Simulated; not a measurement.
Question: All-electron atom: No73+ in [Ar] 3d10 4s1. All-electron calculation, Dirac Kohn-Sham, LDA (Slater exchange, Perdew-Wang correlation), spin-unpolarised, spherical densities, point nucleus. Program: a radial shooting solver on a logarithmic mesh with Libxc functionals.

Spin-orbit splittings of the eigenvalues, e(l+1/2) - e(l-1/2), with zeta = 2 splitting/(2l+1) and mean radii in bohr:

shell  occ.  splitting (eV)  zeta (eV)  <r> j=l-1/2  <r> j=l+1/2
2p        6            6533       4355      0.03793      0.04956
3p        6            1619       1079       0.1144       0.1337
3d       10           312.6      125.0       0.1142       0.1197
4p        0               ?          ?       0.2360       0.2627

Estimate the 4p splitting.

Answer: 586.3 eV (zeta = 390.9 eV).

Time and hardware: the calculation behind this took 0.09 s on one thread (processor not recorded).
